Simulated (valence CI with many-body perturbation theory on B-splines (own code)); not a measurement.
The numbers below are computed, except where a source is named.
**Level structure of Fr⁷²⁺**

Method: valence CI with perturbative core correlation (CI+MBPT): five valence electrons over a frozen Dirac-Fock core [Ne], radial functions for each j: 9 s, 9 p, 8 d, 6 f, 3 g, 1 h, with the one-electron correlation potential Σ1 (screened to all orders), the two-electron term Σ2, the three-electron term Σ3, Breit, model QED; selected single and double excitations, second order for the rest (own B-spline code, finite nucleus).

The last digits are not significant, and no measured levels were compared; by estimate large intervals hold to a few tenths of a per cent, small ones and those within an open d or f shell to about a per cent. Among the levels kept, up to 620 cm⁻¹ of a level comes from second order outside the variational space, and about a tenth of that is noise between levels of different J, which matters for small intervals.

Levels 1 to 45 of 53, with energies above the lowest level, (3s^2 3p1/2^2 3p3/2) J=3/2. "Leading %" is the weight of the configuration and term that name the level; weights of strongly mixed levels are sums over their largest components and can fall short. In the jj column 3d3/2^4 stands for four electrons in 3d with j = 3/2.

| No. | Configuration | Term | J | E (eV) | Leading % | Second component | g | Leading jj |
| --- | --- | --- | --- | --- | --- | --- | --- | --- |
| 1 | 3s2 3p3 | 2P° | 3/2 | 0.0 | 49 | 27 % 3s2 3p3 2D° | 1.325 | 3s^2 3p1/2^2 3p3/2 (100 %) |
| 2 | 3s2 3p2 3d | 2D | 3/2 | 283.2 | 43 | 33 % 3s2 3p2 3d 4F | 0.775 | 3s^2 3p1/2^2 3d3/2 (100 %) |
| 3 | 3s2 3p2 3d | 2D | 5/2 | 472.4 | 35 | 19 % 3s2 3p2 3d 4D | 1.185 | 3s^2 3p1/2^2 3d5/2 (99 %) |
| 4 | 3s2 3p3 | 4S° | 3/2 | 765.2 | 55 | 44 % 3s2 3p3 2D° | 1.449 | 3s^2 3p1/2 3p3/2^2 (100 %) |
| 5 | 3s2 3p3 | 2D° | 5/2 | 779.0 | 99 |  | 1.179 | 3s^2 3p1/2 3p3/2^2 (99 %) |
| 6 | 3s2 3p3 | 2P° | 1/2 | 798.2 | 99 |  | 0.638 | 3s^2 3p1/2 3p3/2^2 (99 %) |
| 7 | 3s 3p4 | 4P | 5/2 | 993.5 | 65 | 29 % 3s 3p4 2D | 1.443 | 3s 3p1/2^2 3p3/2^2 (94 %) |
| 8 | 3s 3p4 | 2P | 3/2 | 1026.0 | 30 | 20 % 3s 3p4 2D | 1.130 | 3s 3p1/2^2 3p3/2^2 (57 %) |
| 9 | 3s 3p4 | 2S | 1/2 | 1031.7 | 52 | 20 % 3s 3p4 4P | 1.937 | 3s 3p1/2^2 3p3/2^2 (80 %) |
| 10 | 3s2 3p2 3d | 4F | 5/2 | 1044.3 | 47 | 43 % 3s2 3p2 3d 2F | 0.955 | 3s^2 3p1/2 3p3/2 3d3/2 (98 %) |
| 11 | 3s2 3p2 3d | 4D | 1/2 | 1049.0 | 78 | 14 % 3s2 3p2 3d 2P | 0.263 | 3s^2 3p1/2 3p3/2 3d3/2 (97 %) |
| 12 | 3s2 3p2 3d | 4F | 3/2 | 1050.3 | 28 | 27 % 3s2 3p2 3d 4D | 0.904 | 3s^2 3p1/2 3p3/2 3d3/2 (87 %) |
| 13 | 3s2 3p2 3d | 2G | 7/2 | 1059.0 | 56 | 25 % 3s2 3p2 3d 2F | 1.003 | 3s^2 3p1/2 3p3/2 3d3/2 (99 %) |
| 14 | 3s2 3p2 3d | 2D | 5/2 | 1097.1 | 37 | 25 % 3s2 3p2 3d 2F | 1.137 | 3s^2 3p1/2 3p3/2 3d3/2 (95 %) |
| 15 | 3s2 3p2 3d | 2P | 1/2 | 1112.3 | 34 | 28 % 3s2 3p2 3d 4P | 1.656 | 3s^2 3p1/2 3p3/2 3d3/2 (84 %) |
| 16 | 3s2 3p2 3d | 2D | 3/2 | 1115.3 | 25 | 20 % 3s2 3p2 3d 4P | 1.199 | 3s^2 3p1/2 3p3/2 3d3/2 (71 %) |
| 17 | 3s2 3p2 3d | 4D | 7/2 | 1216.5 | 48 | 37 % 3s2 3p2 3d 4F | 1.296 | 3s^2 3p1/2 3p3/2 3d5/2 (100 %) |
| 18 | 3s2 3p2 3d | 2G | 9/2 | 1231.9 | 64 | 35 % 3s2 3p2 3d 4F | 1.170 | 3s^2 3p1/2 3p3/2 3d5/2 (100 %) |
| 19 | 3s2 3p2 3d | 2P | 3/2 | 1233.3 | 47 | 23 % 3s2 3p2 3d 4P | 1.313 | 3s^2 3p1/2 3p3/2 3d5/2 (98 %) |
| 20 | 3s2 3p2 3d | 2F | 5/2 | 1237.5 | 40 | 23 % 3s2 3p2 3d 2D | 1.101 | 3s^2 3p1/2 3p3/2 3d5/2 (99 %) |
| 21 | 3s2 3p2 3d | 2D | 5/2 | 1258.7 | 40 | 38 % 3s2 3p2 3d 4P | 1.284 | 3s^2 3p1/2 3p3/2 3d5/2 (97 %) |
| 22 | 3s2 3p2 3d | 2F | 7/2 | 1262.3 | 67 | 17 % 3s2 3p2 3d 4F | 1.126 | 3s^2 3p1/2 3p3/2 3d5/2 (99 %) |
| 23 | 3s 3p3 3d | 4D° | 5/2 | 1272.4 | 29 | 17 % 3s 3p3 3d 6D° | 1.236 | 3s 3p1/2^2 3p3/2 3d3/2 (97 %) |
| 24 | 3s2 3p2 3d | 2D | 3/2 | 1273.2 | 60 | 23 % 3s2 3p2 3d 2P | 0.931 | 3s^2 3p1/2 3p3/2 3d5/2 (99 %) |
| 25 | 3s 3p3 3d | 4D° | 3/2 | 1274.7 | 28 | 20 % 3s 3p3 3d 6D° | 1.219 | 3s 3p1/2^2 3p3/2 3d3/2 (97 %) |
| 26 | 3s2 3p2 3d | 2P | 1/2 | 1277.2 | 55 | 38 % 3s2 3p2 3d 2S | 1.218 | 3s^2 3p1/2 3p3/2 3d5/2 (98 %) |
| 27 | 3s 3p3 3d | 4P° | 1/2 | 1278.1 | 47 | 25 % 3s 3p3 3d 6D° | 2.284 | 3s 3p1/2^2 3p3/2 3d3/2 (98 %) |
| 28 | 3s 3p3 3d | 2F° | 7/2 | 1286.2 | 25 | 22 % 3s 3p3 3d 4F° | 1.212 | 3s 3p1/2^2 3p3/2 3d3/2 (97 %) |
| 29 | 3s 3p3 3d | 2D° | 3/2 | 1307.1 | 20 | 12 % 3s 3p3 3d 4D° | 1.006 | 3s 3p1/2^2 3p3/2 3d3/2 (82 %) |
| 30 | 3s2 3p 3d2 | 4G° | 5/2 | 1316.6 | 19 | 18 % 3s 3p3 3d 2F° | 0.842 | 3s 3p1/2^2 3p3/2 3d3/2 (62 %) |
| 31 | 3s 3p3 3d | 4D° | 1/2 | 1324.5 | 40 | 26 % 3s 3p3 3d 2P° | 0.545 | 3s 3p1/2^2 3p3/2 3d3/2 (84 %) |
| 32 | 3s2 3p 3d2 | 4G° | 5/2 | 1349.0 | 32 | 22 % 3s2 3p 3d2 2F° | 0.818 | 3s^2 3p1/2 3d3/2^2 (61 %) |
| 33 | 3s2 3p 3d2 | 2P° | 1/2 | 1400.6 | 40 | 32 % 3s2 3p 3d2 4D° | 0.632 | 3s^2 3p1/2 3d3/2^2 (84 %) |
| 34 | 3s2 3p 3d2 | 2D° | 3/2 | 1406.0 | 35 | 27 % 3s2 3p 3d2 4F° | 0.799 | 3s^2 3p1/2 3d3/2^2 (82 %) |
| 35 | 3s 3p3 3d | 4F° | 9/2 | 1444.0 | 51 | 26 % 3s 3p3 3d 6D° | 1.327 | 3s 3p1/2^2 3p3/2 3d5/2 (99 %) |
| 36 | 3s 3p3 3d | 4D° | 5/2 | 1465.7 | 29 | 20 % 3s 3p3 3d 4P° | 1.357 | 3s 3p1/2^2 3p3/2 3d5/2 (97 %) |
| 37 | 3s 3p3 3d | 4D° | 7/2 | 1474.0 | 33 | 20 % 3s 3p3 3d 2F° | 1.264 | 3s 3p1/2^2 3p3/2 3d5/2 (94 %) |
| 38 | 3s 3p3 3d | 2D° | 3/2 | 1478.9 | 35 | 17 % 3s 3p3 3d 4D° | 1.112 | 3s 3p1/2^2 3p3/2 3d5/2 (93 %) |
| 39 | 3s 3p3 3d | 2F° | 7/2 | 1493.1 | 26 | 17 % 3s 3p3 3d 4D° | 1.172 | 3s 3p1/2^2 3p3/2 3d5/2 (85 %) |
| 40 | 3s 3p3 3d | 2P° | 1/2 | 1506.7 | 47 | 30 % 3s 3p3 3d 4D° | 0.725 | 3s 3p1/2^2 3p3/2 3d5/2 (96 %) |
| 41 | 3s 3p3 3d | 2D° | 5/2 | 1509.5 | 16 | 11 % 3s2 3p 3d2 4F° | 1.102 | 3s 3p1/2^2 3p3/2 3d5/2 (70 %) |
| 42 | 3s 3p3 3d | 2P° | 3/2 | 1513.1 | 26 | 11 % 3s 3p3 3d 4P° | 1.344 | 3s 3p1/2^2 3p3/2 3d5/2 (82 %) |
| 43 | 3s2 3p 3d2 | 4G° | 7/2 | 1519.6 | 52 | 15 % 3s2 3p 3d2 2G° | 1.011 | 3s^2 3p1/2 3d3/2 3d5/2 (96 %) |
| 44 | 3s2 3p 3d2 | 2D° | 5/2 | 1525.0 | 23 | 19 % 3s2 3p 3d2 4G° | 1.041 | 3s^2 3p1/2 3d3/2 3d5/2 (90 %) |
| 45 | 3s2 3p 3d2 | 4D° | 3/2 | 1532.1 | 42 | 19 % 3s2 3p 3d2 2D° | 1.141 | 3s^2 3p1/2 3d3/2 3d5/2 (97 %) |

The ionisation energy to 3s2 3p2 3P_0 of the next ion comes out as 8954.9 eV (NIST: 8950 ± 70 eV (theoretical)). All 53 levels together are meant to be complete up to 1597.2 eV.

The calculation behind this took 2.7 min on one thread of Arm Neoverse V2. The host was shared with other jobs, which can slow a run.
